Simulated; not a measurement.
One change: `CBOC` becomes `CB[Te]C`.

PBE0-D4/def2-TZVP geometries, multiplicity 1. Each molecule was computed in one conformer, which needn't be the lowest.

Elements past krypton have def2 core potentials.

```tsv
property	`CBOC`
HOMO–LUMO gap (PBE0/def2-TZVPP) / eV	8.61
LUMO energy (PBE0/def2-TZVPP) / eV	0.24
HOMO energy (B3LYP/def2-TZVPP) / eV	-8.17
HOMO energy (PBE/def2-TZVPP) / eV	-6.90
HOMO–LUMO gap (PBE/def2-TZVPP) / eV	6.14
HOMO–LUMO gap (ωB97M-V/def2-TZVPP) / eV	12.80
```

**Question.** Give the same properties after the change, and the shifts. (Best estimate.)

**Answer.** The program gave:
| property | `CB[Te]C` | shift |
| --- | --- | --- |
| HOMO–LUMO gap (PBE0/def2-TZVPP) / eV | 5.49 | -3.12 |
| LUMO energy (PBE0/def2-TZVPP) / eV | -1.01 | -1.25 |
| HOMO energy (B3LYP/def2-TZVPP) / eV | -6.30 | 1.87 |
| HOMO energy (PBE/def2-TZVPP) / eV | -5.57 | 1.33 |
| HOMO–LUMO gap (PBE/def2-TZVPP) / eV | 3.70 | -2.44 |
| HOMO–LUMO gap (ωB97M-V/def2-TZVPP) / eV | 9.40 | -3.40 |

With PBE0 the HOMO rises by 1.86 eV and the LUMO falls by 1.25 eV, so the gap narrows by about 3.11 eV. PBE moves the HOMO by 1.33 eV and ωB97M-V by 2.19 eV.

B3LYP here is the variant with VWN-RPA as its local correlation; programs differ in this.

Spin–orbit coupling is left out; it splits and shifts lone-pair levels of the heavy atoms by tenths of an eV.

Positive LUMOs are unbound, so they and the gaps depend on the basis.

Wall times of runs on species here (11 atoms): PBE0-D4/def2-TZVPP single point (2 runs), 2.7 to 3.6 s each on 2 to 4 threads; B97M-V/def2-TZVPP single point, 12 s on 2 threads; PBE0-D4/def2-TZVP relaxation (2 runs), 19 to 28 s each on 2 to 4 threads; PBE0-D4/def2-TZVP vibrational analysis, 2.5 min on 2 threads. The processor was Arm Neoverse V1 (where recorded). Some hosts were shared, and the program was a development build.
